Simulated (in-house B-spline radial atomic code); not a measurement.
**The francium ion Fr⁶⁺: [Kr] 4d10 4f14 5s1 5p6 5d10 6s2 6p2 (with a hole in an inner shell)**

All numbers are computed (Dirac-Hartree-Fock, average of configuration; Fermi nucleus of rms radius 5.6951 fm) with a radial B-spline atomic code at the basis-set limit, not measured.

Z_r = [3n² - l(l+1)]/(2<r>); Z_e = n√(-2ε); the last column is Slater's effective charge. Values are occupation-weighted means over j. An effective charge above Z reflects the relativistic contraction of the inner shells.

| shell | electrons | ε (eV) | <r> (bohr) | Z_r | Z_e | Slater |
| --- | --- | --- | --- | --- | --- | --- |
| 1s | 2 | -101920 | 0.0148 | 101.34 | 86.55 | 86.70 |
| 2s | 2 | -18871 | 0.06146 | 97.63 | 74.49 | 82.85 |
| 2p | 6 | -16195 | 0.05652 | 88.46 | 69.00 | 82.85 |
| 3s | 2 | -4794.4 | 0.1596 | 84.56 | 56.32 | 75.75 |
| 3p | 6 | -4017.3 | 0.162 | 77.14 | 51.55 | 75.75 |
| 3d | 10 | -3180.7 | 0.1485 | 70.71 | 45.87 | 65.85 |
| 4s | 2 | -1263.8 | 0.35 | 68.57 | 38.55 | 59.25 |
| 4p | 6 | -1002.3 | 0.3719 | 61.84 | 34.33 | 59.25 |
| 4d | 10 | -687.2 | 0.3897 | 53.88 | 28.43 | 47.85 |
| 4f | 14 | -356.21 | 0.3954 | 45.52 | 20.47 | 36.45 |
| 5s | 1 | -329.16 | 0.7553 | 49.65 | 24.59 | 29.70 |
| 5p | 6 | -243.42 | 0.8397 | 43.47 | 21.15 | 29.70 |
| 5d | 10 | -142.81 | 0.9993 | 34.52 | 16.20 | 16.85 |
| 6s | 2 | -98.57 | 1.616 | 33.41 | 16.15 | 11.50 |
| 6p | 2 | -77.992 | 1.867 | 28.39 | 14.37 | 11.50 |

The least bound orbital is 6p3/2 at -75.51 eV, and it is also the most diffuse (<r> = 1.917 bohr). The part-filled 5s shell lies below the filled 6s shell in orbital energy.

Spin-orbit splittings of the orbital energies (j = l + 1/2 above j = l - 1/2 when positive): 2p 2913 eV, 3p 668.6 eV, 3d 138.2 eV, 4p 171.5 eV, 4d 32.22 eV, 4f 7.832 eV, 5p 37.34 eV, 5d 5.522 eV, 6p 7.436 eV.

For the 1s electron the small component carries 11.2 % of the norm, the zero-frequency Breit interaction raises the level by 420.5 eV, self-energy by 280.1 eV, and vacuum polarisation lowers it by 64.53 eV.

Cost: the run behind this took 1.5 s (wall time) on one thread (processor not recorded).
